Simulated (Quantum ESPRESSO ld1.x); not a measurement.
Values are calculated unless marked as measured or tabulated.
Fr72+, configuration [Ne] 3s2 3p3 (the NIST ground configuration). Level of theory: non-relativistic Kohn-Sham, LDA (Slater exchange, VWN5 correlation), spin-unpolarised, spherical densities, point nucleus; relativity is left out, which matters for an element this heavy (ld1.x of Quantum ESPRESSO 7.5).

Normalised radial functions P(r) = r R(r), r in bohr:

```
   r/bohr * 2s, o 3s, + 3p (the largest magnitude, 3.97, reaches the edge; | marks zero, & curves that meet)
0.0005769                             +o*
0.0006452                             +o*
0.0007159                             +o*
0.0008008                             +o *
0.0008886                             + o*
0.0009939                             + o*
 0.001103                             + o *
 0.001233                             + o *
  0.00138                             + o  *
 0.001531                             +  o *
 0.001712                             +  o *
   0.0019                             +  o  *
 0.002125                             +  o   *
 0.002358                             +   o  *
 0.002638                             +   o   *
  0.00295                             +   o   *
 0.003273                             +    o   *
 0.003661                             |+   o    *
 0.004063                             |+   o    *
 0.004544                             |+    o    *
 0.005042                             |+    o     *
  0.00564                             |+    o     *
 0.006308                             | +    o     *
    0.007                             | +    o     *
 0.007829                             | +    o      *
 0.008687                             |  +   o      *
 0.009717                             |  +   o      *
  0.01078                             |   +  o     *
  0.01206                             |   + o      *
  0.01349                             |    +o     *
  0.01497                             |    o+   *
  0.01674                             |   o  +*
  0.01858                             |  o  * +
  0.02078                             |o *     +
  0.02305                            o*        +
  0.02579                          &  |         +
  0.02884                      * o    |          +
    0.032                  *   o      |           +
   0.0358              *     o        |           +
  0.03972          *        o         |           +
  0.04443       *          o          |          +
   0.0493    *            o           |         +
  0.05514   *              o          |       +
  0.06167  *                o         |    +
  0.06843  *                  o       | +
  0.07654    *                    o  +|
  0.08493      *                 +    o
    0.095          *         +        |   o
   0.1054             *  +            |        o
   0.1179             +   *           |            o
   0.1319           +        *        |                o
   0.1463          +            *     |                  o
   0.1637          +              *   |                  o
   0.1816            +              * |                 o
   0.2031              +             *|               o
   0.2254                 +          *|            o
   0.2521                    +        *         o
    0.282                       +     *      o
   0.3129                         +   *   o
     0.35                           + * o
   0.3883                            +*o
   0.4343                             &o
    0.482                             &
   0.5391                             &
```

2s: eigenvalue -21273 eV, 1 radial node at r = 0.0233 bohr, <r> = 0.0721 bohr, 90 % of the charge inside 0.110 bohr. 3s: eigenvalue -8846.4 eV, 2 radial nodes at r = 0.0223, 0.0858 bohr, <r> = 0.169 bohr, 90 % of the charge inside 0.243 bohr. 3p: eigenvalue -8675.8 eV, 1 radial node at r = 0.0735 bohr, <r> = 0.158 bohr, 90 % of the charge inside 0.233 bohr.

The run behind this took 0.88 s on one thread (processor not recorded).
